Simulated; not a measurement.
Values are calculated unless marked as measured or tabulated.
Ho+, configuration [Xe] 4f11 6s1 (the NIST ground configuration).

Code: a radial shooting solver on a logarithmic mesh with Libxc functionals. Model: scalar-relativistic Kohn-Sham, LDA (Slater exchange, VWN5 correlation), spin-polarised, spherical densities, finite nucleus; open shells are filled with parallel spins first (spin-orbit coupling, left out, can overturn this in heavy ions); Fermi nuclear charge, rms radius 5.2022 fm.

Energy parts (eV):
| part | energy |
|---|---|
| total | -343052.44 |
| kinetic | 370841.96 |
| electron-nucleus | -840429.62 |
| Hartree | 133667.44 |
| exchange-correlation | -7132.21 |

Orbitals (lengths in bohr, moments of r in powers of bohr):
| orbital | occ. | eigenvalue (eV) | <1/r> | <r> |
|---|---|---|---|---|
| 1s up | 1 | -55443.49 | 75.97 | 0.02076 |
| 1s down | 1 | -55443.48 | 75.97 | 0.02076 |
| 2s up | 1 | -9280.685 | 17.67 | 0.08816 |
| 2s down | 1 | -9280.623 | 17.67 | 0.08816 |
| 2p up | 3 | -8227.441 | 16.38 | 0.07809 |
| 2p down | 3 | -8227.394 | 16.38 | 0.07809 |
| 3s up | 1 | -2077.768 | 6.507 | 0.2302 |
| 3s down | 1 | -2076.509 | 6.510 | 0.2301 |
| 3p up | 3 | -1755.786 | 6.092 | 0.2291 |
| 3p down | 3 | -1754.535 | 6.095 | 0.2290 |
| 3d up | 5 | -1345.860 | 5.779 | 0.2080 |
| 3d down | 5 | -1344.883 | 5.782 | 0.2079 |
| 4s up | 1 | -416.0751 | 2.751 | 0.5191 |
| 4s down | 1 | -413.4824 | 2.750 | 0.5192 |
| 4p up | 3 | -310.0179 | 2.520 | 0.5504 |
| 4p down | 3 | -307.4639 | 2.519 | 0.5506 |
| 4d up | 5 | -166.6352 | 2.223 | 0.5966 |
| 4d down | 5 | -164.1395 | 2.221 | 0.5971 |
| 5s up | 1 | -57.7167 | 1.043 | 1.273 |
| 5s down | 1 | -56.4361 | 1.036 | 1.280 |
| 5p up | 3 | -33.0597 | 0.8633 | 1.515 |
| 5p down | 3 | -32.0514 | 0.8568 | 1.523 |
| 4f up | 7 | -10.8722 | 1.611 | 0.8396 |
| 6s up | 1 | -9.5584 | 0.3485 | 3.595 |
| 4f down | 4 | -8.6980 | 1.587 | 0.8638 |
| 6s down | 0 | -8.6861 | 0.3433 | 3.668 |

The highest occupied level is 4f down at -8.698 eV. For comparison, the ionisation energy in NIST's Atomic Spectra Database is 11.78 eV (semi-empirical). In exact Kohn-Sham theory the highest level is minus the ionisation energy, but local and semilocal functionals leave it too shallow, through self-interaction and a potential that decays too fast; potentials with the right tail come closer. Summed over all electrons, <r^2> = 52.81 bohr^2, which gives a Langevin (diamagnetic) susceptibility term of -41.8 x 10^-6 cm^3/mol. Spin moment in Bohr magnetons: 4.

The run behind this took 0.37 s of wall time on one thread of Arm Neoverse N1. The host was shared with other jobs.
